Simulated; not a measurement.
Reactions of `FC(S)[SeH]`.

Program: an electronic-structure code. Geometries: PBE0-D4/def2-TZVP. ΔE: electronic, gas phase. CBS: MP2 limit from def2 TZ/QZ plus the TZ coupled-cluster correction, frozen cores. This one scheme is used for every species. Functionals use def2-TZVPP. For Se outer-core shells are correlated without core-valence functions, which leaves a few kJ/mol of doubt a bond. Scalar relativity is left out up to krypton. One conformer a species, not always the lowest.

```json
{"reaction": "`FC(S)[SeH]` + `NCBO` → `NCB(O)[SeH]` + `FCS`", "ωB97X-V (kcal/mol)": "-22.3", "r2SCAN-D4 (kcal/mol)": "-23.7", "HF/CBS(def2) (kcal/mol)": "-25.8"}
{"reaction": "`FC(S)[SeH]` + H₂O → `OC(F)[SeH]` + H₂S", "ωB97X-V (kcal/mol)": "-3.4", "r2SCAN-D4 (kcal/mol)": "-3.5", "HF/CBS(def2) (kcal/mol)": "-6.2"}
{"reaction": "`FC(S)[SeH]` + `C=NB[SiH3]` → `C=NB[SeH]` + `FC([SiH3])S`", "ωB97X-V (kcal/mol)": "-23.5", "r2SCAN-D4 (kcal/mol)": "-22.8", "HF/CBS(def2) (kcal/mol)": "-27.1"}
{"reaction": "`FC(S)[SeH]` + PH₃ → `P[SeH]` + `FCS`", "ωB97X-V (kcal/mol)": "-16.1", "r2SCAN-D4 (kcal/mol)": "-16.5", "HF/CBS(def2) (kcal/mol)": "-20.0"}
{"reaction": "`FC(S)[SeH]` + `C=NC` → `C/N=C/[SeH]` + `FCS`", "ωB97X-V (kcal/mol)": "-6.6", "r2SCAN-D4 (kcal/mol)": "-7.8", "HF/CBS(def2) (kcal/mol)": "-7.9"}
{"reaction": "`FC(S)[SeH]` + `COCF` → `COC(F)[SeH]` + `FCS`", "ωB97X-V (kcal/mol)": "-0.5", "r2SCAN-D4 (kcal/mol)": "-0.5", "HF/CBS(def2) (kcal/mol)": "-1.0"}
{"reaction": "`FC(S)[SeH]` + `[SiH3]B1CN1` → `[SiH3]B1NC1[SeH]` + `FCS`", "ωB97X-V (kcal/mol)": "-4.9", "r2SCAN-D4 (kcal/mol)": "-5.1", "HF/CBS(def2) (kcal/mol)": "-6.6"}
{"reaction": "`FC(S)[SeH]` + `O=CC[SiH3]` → `O=CC([SiH3])[SeH]` + `FCS`", "ωB97X-V (kcal/mol)": "-2.1", "r2SCAN-D4 (kcal/mol)": "-3.1", "HF/CBS(def2) (kcal/mol)": "-1.3"}
```

Q: Give the CCSD(T)/CBS values in the same order. (Best estimate.)

A: The calculation gave: -23.0, -0.5, -23.8, -16.2, -5.8, 0.2, -5.1, -3.0 kcal/mol.

Largest T1 diagnostic: 0.017, for `C=NB[SiH3]`.

Wall-clock times of runs on species here (3 to 11 atoms): PBE0-D4/def2-TZVPP single point (20 runs), 0.2 to 12 s each; wB97X-V/def2-TZVPP single point (20 runs), 0.45 to 28 s each; PBE0-D4/def2-TZVP relaxation (20 runs), 0.6 s to 2 min each; PBE0-D4/def2-TZVP vibrational analysis (16 runs), 0.8 s to 5.5 min each. They ran on 2 to 4 threads of various AMD EPYC, Arm Neoverse and Intel Xeon processors (where recorded). Some hosts were shared, and the program was a development build.
